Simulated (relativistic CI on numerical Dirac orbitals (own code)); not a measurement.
Slater and spin-orbit integrals, Fl75+

Method of calculation: Dirac-Coulomb-Breit CI, orbitals from a KLI potential per configuration, model QED, unscaled Slater integrals (own radial code, finite nucleus).

Slater integrals F^k, G^k are unscaled and averaged over j, outside the closed core [Ar] 3d10; ζ comes from projecting the Hamiltonian with its Breit term on Σ l·s of the shell.

- 4s2.4p6.4d3: F^2(4d,4d) = 434150, F^4(4d,4d) = 295630, ζ(4d) = 564920 cm⁻¹; <r>(4d) = 0.2273, <r^2>(4d) = 0.05934 (bohr units).
- 4s2.4p6.4d2.4f: F^2(4d,4d) = 433970, F^4(4d,4d) = 295500, ζ(4d) = 564500, F^2(4d,4f) = 440840, F^4(4d,4f) = 284550, G^1(4d,4f) = 411390, G^3(4d,4f) = 295080, G^5(4d,4f) = 220360, ζ(4f) = 129030 cm⁻¹; <r>(4d) = 0.2275, <r^2>(4d) = 0.0594, <r>(4f) = 0.2068, <r^2>(4f) = 0.04809 (bohr units).
- 4s2.4p5.4d4: ζ(4p) = 5.4668e+06, F^2(4d,4d) = 434140, F^4(4d,4d) = 295620, F^2(4p,4d) = 432720, G^1(4p,4d) = 524970, G^3(4p,4d) = 336450, ζ(4d) = 564220 cm⁻¹; <r>(4p) = 0.2242, <r^2>(4p) = 0.05754, <r>(4d) = 0.2273, <r^2>(4d) = 0.05934 (bohr units).

**Question.** Give the Racah parameters of the d shell in 4s2.4p6.4d3.

**Answer.** B = F²/49 − 5F⁴/441 = 5508 cm⁻¹ and C = 35F⁴/441 = 23463 cm⁻¹.

Averages of the first 10 configurations, taken without configuration mixing, which lowers the lowest level and can move excited configurations by several eV; other configurations of the list can lie among them:

| Configuration | Parity | States | Average energy above the lowest level (eV) |
| --- | --- | --- | --- |
| 4s2.4p6.4d3 | even | 120 | 319.0 |
| 4s2.4p6.4d2.4f | odd | 630 | 797.3 |
| 4s2.4p5.4d4 | odd | 1260 | 1098.0 |
| 4s.4p6.4d4 | even | 420 | 2022.1 |
| 4s.4p6.4d3.4f | odd | 3360 | 2496.0 |
| 4s2.4p6.4d.4f.5s | odd | 280 | 2305.2 |
| 4s2.4p6.4d2.5s | even | 90 | 1828.1 |
| 4s2.4p6.4d2.5p | odd | 270 | 2244.7 |
| 4s2.4p5.4d3.5s | odd | 1440 | 2604.4 |
| 4s2.4p6.4d2.5d | even | 450 | 2610.7 |

Cost: the run behind this took 2.1 s on one thread of Intel Xeon Platinum 8375C (Ice Lake). The host was shared, so the time is rough.
